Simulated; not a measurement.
Computed with an electronic-structure code on PBE0-D4/def2-TZVP structures; ΔE is electronic, products minus reactants. CBS: MP2 limit from def2 TZ/QZ plus the TZ coupled-cluster correction, frozen cores. Functionals use def2-TZVPP. Each species was taken in one conformer, which may not be the lowest.

`B[SiH2][SiH](C)N` + `O[SiH2]F` → `B[SiH2]O[SiH2]F` + `C[SiH2]N`  (cleavage of the Si–Si bond)

`B[SiH2][SiH](C)N`:

Z-matrix (Å, degrees):
```
Si
Si 1 2.383
B 1 1.978 2 102.5
H 1 1.492 2 108.5 3 121.7
H 1 1.492 2 106.9 3 -121.1
N 2 1.727 1 114.3 3 69.1
C 2 1.868 1 109.6 3 -54.3
H 2 1.491 1 106.5 3 -174.5
H 3 1.198 1 121.0 2 -82.5
H 3 1.197 1 121.2 2 89.4
H 6 1.008 2 118.4 1 76.2
H 6 1.008 2 119.6 1 -62.8
H 7 1.093 2 111.0 1 66.4
H 7 1.093 2 110.5 1 -173.6
H 7 1.093 2 110.8 1 -53.1
```

`O[SiH2]F`:

Z-matrix (Å, degrees):
```
Si
F 1 1.596
O 1 1.630 2 111.0
H 1 1.482 2 106.0 3 121.4
H 1 1.474 2 108.2 3 -116.3
H 3 0.958 1 119.1 2 71.8
```

`B[SiH2]O[SiH2]F`:

Cartesian coordinates in Å:
```
B -0.199 -1.957 -0.570
Si 0.974 -0.729 0.494
O 0.555 0.867 0.426
Si -0.587 1.910 -0.041
F -1.989 1.487 0.594
H -1.126 -1.588 -1.229
H 0.038 -3.130 -0.557
H 2.375 -0.844 -0.002
H 0.962 -1.150 1.923
H -0.758 1.883 -1.511
H -0.245 3.251 0.473
```

`C[SiH2]N`:

Cartesian coordinates in Å:
```
C -0.549 -0.127 1.281
Si -0.356 -0.122 -0.581
N 1.192 0.321 -1.187
H -1.565 -0.421 1.560
H -0.359 0.864 1.700
H 0.145 -0.831 1.747
H -1.337 0.841 -1.152
H -0.642 -1.493 -1.086
H 1.500 1.279 -1.162
H 1.971 -0.312 -1.120
```

```
             level  ΔE (eV)
               PBE    -0.66
    MP2/def2-QZVPP    -1.04
SCS-MP2/def2-QZVPP    -1.14
     MP2/CBS(def2)    -1.04
```

(1) What does CCSD(T)/CBS give? (An estimate is asked.)

Largest T1 diagnostic among the species: 0.014.

Results:

(1) The program gave: -0.99 eV. The listed levels differ from it by 0.33, -0.05, -0.15, -0.05 eV.

In def2-TZVPP, CCSD(T) changes the Hartree–Fock value by +0.43 eV (the triples alone add +0.07 eV) and MP2 changes it by +0.37 eV. The D4 term adds +0.05 eV with B3LYP and +0.03 eV with PBE0; it sums over pairs of atoms, weighted by their polarisabilities, and B3LYP, whose exchange is more repulsive, gets the larger term. From PBE to PBE0 (25 % exact exchange), in def2-TZVPP and without D4, ΔE moves by −0.14 eV.

B3LYP here is the variant with VWN-RPA as its local correlation; programs differ in this.

CCSD(T)/CBS has its own doubt, a few kJ/mol and more with outer-core shells, so smaller differences from it don't rank the levels.

Wall times of runs on species here (6 to 15 atoms): PBE0-D4/def2-TZVPP single point (4 runs), 1.4 to 2.9 s each on 2 to 4 threads; MP2/def2-QZVPP single point (4 runs), 7.5 to 21 s each on 2 to 4 threads; PBE0-D4/def2-TZVP relaxation (4 runs), 12 to 80 s each on 2 to 4 threads; PBE0-D4/def2-TZVP vibrational analysis (2 runs), 38 to 96 s each on 2 threads; CCSD(T)/def2-TZVPP single point (4 runs), 16 s to 4.3 min each on 2 to 4 threads. They ran on AMD EPYC 9R45 or Arm Neoverse V2 (where recorded). Some hosts were shared, so the times are rough. The program was a development build.
